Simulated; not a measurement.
Results of a calculation; reference values are marked as such.
Ac XI, 79 electrons, occupied as [Xe] 4f14 5d10 6s1 (the NIST ground configuration). Level of theory: Dirac Kohn-Sham, LDA (Slater exchange, Perdew-Wang correlation), spin-unpolarised, spherical densities, finite nucleus; Fermi nuclear charge, rms radius 5.6697 fm (a radial shooting solver on a logarithmic mesh with Libxc functionals).

Unscreened Slater integrals over Kohn-Sham orbitals (hartree). Large and small components are both included. Empty in this configuration: 6p1/2.

integral            value
F0(6s1/2,6s1/2)   0.62339
F0(6s1/2,5d5/2)   0.71818
G2(6s1/2,5d5/2)   0.13970
F0(6s1/2,5d3/2)   0.72260
G2(6s1/2,5d3/2)   0.12808
F0(6s1/2,5p3/2)   0.73966
G1(6s1/2,5p3/2)  0.078967
F0(6s1/2,6p1/2)   0.60159
G1(6s1/2,6p1/2)   0.41717
F0(5d5/2,5d5/2)   0.94996
F2(5d5/2,5d5/2)   0.50634
F4(5d5/2,5d5/2)   0.34540
F0(5d5/2,5d3/2)   0.96278
F2(5d5/2,5d3/2)   0.51234
G2(5d5/2,5d3/2)   0.51104
G4(5d5/2,5d3/2)   0.34865
F0(5d5/2,5p3/2)    1.0130
F2(5d5/2,5p3/2)   0.53316
G1(5d5/2,5p3/2)   0.66857
G3(5d5/2,5p3/2)   0.42211
F0(5d5/2,6p1/2)   0.68170
G3(5d5/2,6p1/2)  0.099521
F0(5d3/2,5d3/2)   0.97633
F2(5d3/2,5d3/2)   0.51966
F0(5d3/2,5p3/2)    1.0294
F2(5d3/2,5p3/2)   0.54536
G1(5d3/2,5p3/2)   0.69028
G3(5d3/2,5p3/2)   0.43611
F0(5d3/2,6p1/2)   0.68552
G1(5d3/2,6p1/2)   0.10017
F0(5p3/2,5p3/2)    1.0944
F2(5p3/2,5p3/2)   0.59123
F0(5p3/2,6p1/2)   0.70029
G2(5p3/2,6p1/2)  0.064326
F0(6p1/2,6p1/2)   0.58272

The run behind this took 0.21 s of wall time on one thread (processor not recorded).
